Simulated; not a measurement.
A structure relaxed at r2SCAN-D4/def2-SVP, charge 0, singlet:

| atom | x (Å) | y (Å) | z (Å) |
| --- | --- | --- | --- |
| Al1 | 1.534 | -0.679 | 0.509 |
| C2 | 2.102 | -2.372 | -0.284 |
| H3 | 2.994 | -2.804 | 0.199 |
| H4 | 2.343 | -2.243 | -1.355 |
| H5 | 1.299 | -3.129 | -0.245 |
| C6 | 2.587 | 0.323 | 1.816 |
| H7 | 1.995 | 0.548 | 2.721 |
| H8 | 2.897 | 1.301 | 1.408 |
| H9 | 3.501 | -0.203 | 2.137 |
| O10 | 0.053 | -0.034 | 0.022 |
| C11 | -1.174 | 0.510 | -0.382 |
| C12 | -1.432 | 0.108 | -1.837 |
| C13 | -2.272 | -0.049 | 0.529 |
| C14 | -1.100 | 2.035 | -0.253 |
| H15 | -2.389 | 0.512 | -2.204 |
| H16 | -0.624 | 0.486 | -2.483 |
| H17 | -1.459 | -0.990 | -1.928 |
| H18 | -2.303 | -1.148 | 0.453 |
| H19 | -3.262 | 0.347 | 0.254 |
| H20 | -2.067 | 0.220 | 1.577 |
| H21 | -0.290 | 2.429 | -0.886 |
| H22 | -0.889 | 2.317 | 0.791 |
| H23 | -2.045 | 2.513 | -0.559 |

Question: Give its formula, name or SMILES.

Answer: AlMe2(OtBu) (C6H15AlO).

Question: Summarise the bond lengths by kind (pairs closer than 1.2 times the sum of covalent radii, bridged metal pairs left out).

Answer: 3 × C–C 1.53 Å; 2 × Al–C 1.95 Å; 1 × C–O 1.40 Å; 1 × Al–O 1.69 Å; 15 × C–H 1.10 Å.

Time and hardware: the r2SCAN-D4/def2-SVP relaxation behind this (23 atoms in its input) took 11 s (wall time) on 4 threads of Intel Xeon Platinum 8488C. The command was `dft run in.yaml --threads 4 --pin off --events-out ev --progress --plain --max-ram 4787MiB`. The host was shared with other jobs. The program was a development build.
